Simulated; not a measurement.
A structure relaxed at r2SCAN-D4/def2-SVP, charge 0, singlet:

Cartesian coordinates in Å:
```
Ti 0.296 0.041 2.574
O -0.208 0.278 0.920
C -0.139 0.061 -0.498
C -0.331 -1.435 -0.740
C -1.262 0.882 -1.125
C 1.236 0.535 -0.963
H -0.295 -1.659 -1.817
H 0.460 -2.013 -0.236
H -1.305 -1.765 -0.346
H -2.238 0.557 -0.737
H -1.260 0.759 -2.220
H -1.133 1.949 -0.892
H 2.032 -0.027 -0.450
H 1.368 1.604 -0.739
H 1.347 0.389 -2.048
F -0.656 1.058 3.636
F 1.998 0.437 2.696
F 0.089 -1.650 2.984
```

Problem. Give its formula, name or SMILES.

Solution. Ti(OtBu)F3 (C4H9F3OTi).

Problem. Summarise the bond lengths by kind (pairs closer than 1.2 times the sum of covalent radii, bridged metal pairs left out).

Solution. 3 × C–C 1.53 Å; 3 × F–Ti 1.75 Å; 1 × O–Ti 1.75 Å; 1 × C–O 1.44 Å; 9 × C–H 1.10 Å. The metal has 4 neighbours: O 1.75 Å, F 1.75 Å, F 1.75 Å, F 1.75 Å.

The r2SCAN-D4/def2-SVP relaxation behind this (18 atoms in its input) took 58 s (wall time) on 4 threads of Arm Neoverse V1. Command: `dft run in.yaml --threads 4 --pin off --events-out ev --progress --plain --max-ram 4787MiB`. The host was shared, and the program was a development build.
